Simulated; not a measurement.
N II, configuration [He] 2s2 2p2. Calculated with a radial shooting solver on a logarithmic mesh with Libxc functionals: non-relativistic Kohn-Sham, PBE, spin-polarised, spherical densities, point nucleus; open shells are filled with parallel spins first.

Normalised radial functions P(r) = r R(r), r in bohr:

r,1s down,2s down
0.02257,0.6781,0.1617
0.02504,0.7395,0.1762
0.02779,0.8049,0.1917
0.03083,0.8744,0.2080
0.03421,0.9476,0.2252
0.03766,1.0183,0.2417
0.04179,1.0979,0.2601
0.04637,1.1800,0.2790
0.05145,1.2639,0.2980
0.05709,1.3486,0.3169
0.06335,1.4330,0.3353
0.07029,1.5156,0.3527
0.07799,1.5947,0.3685
0.08654,1.6685,0.3822
0.09603,1.7348,0.3929
0.1066,1.7913,0.3998
0.1182,1.8356,0.4019
0.1312,1.8653,0.3982
0.1456,1.8780,0.3877
0.1615,1.8716,0.3693
0.1792,1.8444,0.3419
0.1989,1.7952,0.3046
0.2207,1.7235,0.2566
0.2448,1.6301,0.1973
0.2717,1.5164,0.1268
0.3015,1.3852,0.0452
0.3345,1.2403,-0.0466
0.3712,1.0862,-0.1470
0.4118,0.9285,-0.2540
0.457,0.7727,-0.3646
0.5071,0.6242,-0.4753
0.5626,0.4881,-0.5822
0.6243,0.3683,-0.6814
0.6927,0.2675,-0.7686
0.7686,0.1861,-0.8392
0.8529,0.1235,-0.8890
0.9464,0.0778,-0.9147
1.042,0.0482,-0.9157
1.156,0.0270,-0.8921
1.283,0.0141,-0.8445
1.423,0.0068,-0.7764
1.579,0.0030,-0.6925
1.752,0.0012,-0.5985
1.944,0.0004,-0.5004
2.157,0.0001,-0.4038
2.394,0.0000,-0.3137
2.656,0.0000,-0.2338
2.947,0.0000,-0.1663
3.27,0.0000,-0.1124
3.629,0.0000,-0.0718
4.026,0.0000,-0.0431
4.468,0.0000,-0.0242
4.957,0.0000,-0.0126

1s down: eigenvalue -400.17 eV, 0 radial nodes, <r> = 0.230 bohr, 90 % of the charge inside 0.411 bohr. 2s down: eigenvalue -30.039 eV, 1 radial node at r = 0.318 bohr, <r> = 1.27 bohr, 90 % of the charge inside 2.01 bohr.

The run behind this took 0.07 s of wall time on one thread (processor not recorded).
